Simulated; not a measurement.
The numbers below are computed, except where a source is named.
Species: Sg. Configuration: [Rn] 5f14 6d4 7s2 (the NIST ground configuration). Code: a radial shooting solver on a logarithmic mesh with Libxc functionals. Model: Dirac Kohn-Sham, LDA (Slater exchange, Perdew-Wang correlation), spin-unpolarised, spherical densities, point nucleus; open shells fill j = l - 1/2 first.

Normalised radial functions P(r) = r R(r) (large component), r in bohr:

r           5f7/2    7s1/2
0.002685   0.0000   0.0529
0.00315    0.0000   0.0539
0.003668   0.0000   0.0540
0.004304   0.0000   0.0529
0.005051   0.0000   0.0502
0.005927   0.0000   0.0455
0.0069     0.0001   0.0390
0.008097   0.0001   0.0297
0.009502   0.0003   0.0177
0.01115    0.0005   0.0032
0.01298    0.0008  -0.0127
0.01523    0.0015  -0.0307
0.01788    0.0026  -0.0485
0.02098    0.0044  -0.0642
0.02442    0.0074  -0.0745
0.02866    0.0126  -0.0776
0.03363    0.0210  -0.0700
0.03916    0.0335  -0.0510
0.04595    0.0537  -0.0189
0.05392    0.0839   0.0223
0.06328    0.1274   0.0648
0.07367    0.1838   0.0964
0.08645    0.2607   0.1081
0.1014     0.3540   0.0881
0.119      0.4568   0.0347
0.1386     0.5505  -0.0363
0.1626     0.6239  -0.1085
0.1909     0.6444  -0.1467
0.2222     0.5897  -0.1279
0.2607     0.4358  -0.0466
0.306      0.1821   0.0712
0.3591    -0.1481   0.1733
0.418     -0.4892   0.2053
0.4906    -0.8171   0.1421
0.5757    -1.0544  -0.0042
0.6756    -1.1648  -0.1743
0.7865    -1.1496  -0.2903
0.9229    -1.0325  -0.3107
1.083     -0.8524  -0.2116
1.271     -0.6516  -0.0190
1.48      -0.4715   0.2029
1.736     -0.3123   0.4217
2.038     -0.1919   0.5806
2.372     -0.1122   0.6544
2.784     -0.0586   0.6498
3.267     -0.0278   0.5767
3.834     -0.0118   0.4614
4.463     -0.0046   0.3389
5.237     -0.0015   0.2199
6.146     -0.0004   0.1263
7.212     -0.0001   0.0634
8.396     0.0000   0.0287
9.853     0.0000   0.0106

5f7/2: eigenvalue -26.474 eV, 1 radial node at r = 0.335 bohr, <r> = 0.880 bohr, 90 % of the charge inside 1.36 bohr. 7s1/2: eigenvalue -6.775 eV, 6 radial nodes at r = 0.0115, 0.0496, 0.129, 0.278, 0.573, 1.29 bohr, <r> = 3.02 bohr, 90 % of the charge inside 4.45 bohr.

Run time: the run behind this took 0.33 s of wall time on one thread (processor not recorded).
